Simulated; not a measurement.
One change: `C=[C](Cl)[GeH3]` becomes `BO[C](=C)[GeH3]`.

PBE0-D4/def2-TZVP geometries, multiplicity 1. Each molecule was computed in one conformer, which needn't be the lowest.

Scalar relativity is left out up to krypton.

```csv
property,`C=[C](Cl)[GeH3]`
HOMO–LUMO gap (ωB97M-V/def2-TZVPP) / eV,11.33
HOMO–LUMO gap (B3LYP/def2-TZVPP) / eV,6.58
HOMO energy (PBE0/def2-TZVPP) / eV,-7.60
HOMO energy (ωB97M-V/def2-TZVPP) / eV,-9.79
HOMO–LUMO gap (PBE/def2-TZVPP) / eV,4.90
LUMO energy (PBE0/def2-TZVPP) / eV,-0.57
```

Q: What does the change do to each property? (An estimate is asked.)

A: Computed: 
| property | `BO[C](=C)[GeH3]` | shift |
| --- | --- | --- |
| HOMO–LUMO gap (ωB97M-V/def2-TZVPP) / eV | 10.75 | -0.58 |
| HOMO–LUMO gap (B3LYP/def2-TZVPP) / eV | 6.18 | -0.40 |
| HOMO energy (PBE0/def2-TZVPP) / eV | -7.56 | 0.04 |
| HOMO energy (ωB97M-V/def2-TZVPP) / eV | -9.77 | 0.02 |
| HOMO–LUMO gap (PBE/def2-TZVPP) / eV | 4.56 | -0.34 |
| LUMO energy (PBE0/def2-TZVPP) / eV | -0.93 | -0.36 |

Positive LUMOs are unbound, so they and the gaps depend on the basis.

B3LYP here is the variant with VWN-RPA as its local correlation; programs differ in this.

Wall-clock times of runs on species here (9 to 12 atoms): PBE0-D4/def2-TZVPP single point (2 runs), 1.6 to 2.2 s each; B97M-V/def2-TZVPP single point, 5.5 s; PBE0-D4/def2-TZVP relaxation (2 runs), 16 to 17 s each; PBE0-D4/def2-TZVP vibrational analysis, 95 s. They ran on 4 threads of AMD EPYC 9R45 or Intel Xeon at 2.6 GHz. The hosts were shared, and the program was a development build.
